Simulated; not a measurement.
Calculated with an electronic-structure code (gas phase, PBE0-D4/def2-TZVP geometries, no zero-point term in ΔE). CBS: MP2 limit from def2 TZ/QZ plus the TZ coupled-cluster correction, frozen cores. DFT in def2-TZVPP. B3LYP here is the variant with VWN-RPA as its local correlation; programs differ in this. For As outer-core shells are correlated without core-valence functions, which leaves a few kJ/mol of doubt a bond. Scalar relativity is left out up to krypton. Each species was taken in one conformer, which may not be the lowest.

Consider the formal exchange of groups at the Si–C bond: `C=C=C([SiH3])Cl` + `O[AsH]O` → `O[AsH][SiH3]` + `C=C=C(O)Cl`.

```
         level  ΔE (kcal/mol)  difference from CCSD(T)/CBS
     r2SCAN-D4           17.5                         -2.4
       PBE0-D4           15.5                         -4.4
      B3LYP-D4           18.2                         -1.7
        B2PLYP           19.8                         -0.1
           PBE           14.9                         -5.0
         B3LYP           17.8                         -2.1
 HF/def2-TZVPP           20.2                          0.3
MP2/def2-TZVPP           21.8                          1.9
 HF/def2-QZVPP           20.9                          1.0
 MP2/CBS(def2)           22.3                          2.4
   CCSD(T)/CBS           19.9                            0
```

Largest T1 diagnostic among the species: 0.013.

CCSD(T)/CBS has its own doubt, a few kJ/mol and more with outer-core shells, so smaller differences from it don't rank the levels.

Wall times of runs on species here (6 to 10 atoms): PBE0-D4/def2-TZVPP single point (4 runs), 2.1 to 3.5 s each on 2 to 4 threads; r2SCAN-D4/def2-TZVPP single point (4 runs), 3.6 to 6 s each on 2 to 4 threads; PBE0-D4/def2-TZVP relaxation (4 runs), 16 to 51 s each on 2 to 4 threads; PBE0-D4/def2-TZVP vibrational analysis (3 runs), 58 s to 2.3 min each on 2 threads. They ran on Arm Neoverse V1 or Arm Neoverse V2. The hosts were shared, and the program was a development build.
